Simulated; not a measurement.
Total energies of trans-Mn(MeOH)2(malonaldehydate)2 (C₈H₁₄MnO₆) from the program at PBE-D4/def2-TZVP, gas phase (1 Eh = 27.2114 eV = 2625.5 kJ/mol). The reference geometry is relaxed at r2SCAN-D4/def2-SVP.

```xyz
29

Mn   -0.2367    0.0365    0.0366
O     0.2256    0.5450    2.1731
C     0.5640    1.8858    2.5178
H     0.9250   -0.0607    2.4589
H     0.5433    2.0288    3.6114
H    -0.1957    2.5255    2.0510
H     1.5534    2.1709    2.1216
O    -0.1198   -0.5416   -2.1317
C    -0.1327   -1.9165   -2.5046
H     0.6465   -0.0965   -2.5212
H    -0.3512   -2.0313   -3.5798
H    -0.9309   -2.3879   -1.9169
H     0.8224   -2.4131   -2.2639
O    -1.5751    1.6525    0.1115
C    -2.8343    1.5829    0.1677
C    -3.6276    0.4214    0.1910
C    -3.1156   -0.8884    0.1580
O    -1.9039   -1.2387    0.1069
H    -3.3838    2.5516    0.2013
H    -4.7127    0.5447    0.2383
H    -3.8691   -1.7089    0.1816
O     1.2062   -1.4888    0.5184
C     2.4486   -1.4634    0.3046
C     3.2060   -0.4024   -0.2301
C     2.6711    0.8393   -0.6276
O     1.4633    1.1999   -0.5996
H     3.0221   -2.3808    0.5753
H     4.2845   -0.5485   -0.3348
H     3.4069    1.5828   -1.0147
```

| state | geometry | energy (Eh) |
| --- | --- | --- |
| charge 0 sextet | reference | -1914.95019 |
| charge 1 quintet | reference | -1914.71969 |
| charge 1 quintet | relaxed at r2SCAN-D4/def2-SVP | -1914.75051 |

Single mean-field runs in def2-TZVP are fitted with def2-universal-jkfit.

Other spin states of the ions weren't run at this level and may lie lower.

(1) Work out the vertical ionisation energy to the quintet.

(2) How much does the charge 1 quintet relax, and what is the adiabatic ionisation energy?

(1) E(charge 1 quintet) − E(charge 0 sextet) = -1914.71969 − (-1914.95019) = 0.23050 Eh = 6.27 eV. For comparison, −ε of the highest occupied level of the spin that leaves is 3.46 eV at this level, 2.81 eV less.

(2) Relaxation: -1914.71969 − (-1914.75051) = 0.03082 Eh = 0.84 eV. Adiabatic ionisation energy: 0.19968 Eh = 5.43 eV, without zero-point energy. 

At PBE-D4/def2-TZVP the charge 1 quintet is spin-contaminated (final ⟨S²⟩ up to 6.19, 6.00 for a pure state).  The doublet lies 0.49 eV above the sextet at this level but is left out (at the level of its geometry, ⟨S²⟩ 1.36, where a pure state has 0.75). The quartet lies 0.13 eV below the sextet at this level but is left out (at the level of its geometry, ⟨S²⟩ 4.18, where a pure state has 3.75).

Run times: 3 timed runs behind this (PBE-D4/def2-TZVP single point; inputs of 29 atoms) took 4.2 to 7.5 s of wall time each, on one NVIDIA H100 GPU, with 2 threads of AMD EPYC 7R13. Launch command: `dft run in.yaml --threads 2 --pin off --events-out ev --progress --plain --max-ram 31744MiB --backend cuda --devices 0, --max-vram 18GiB`. The hosts and some GPUs were shared, so the times are rough. The program was a development build.
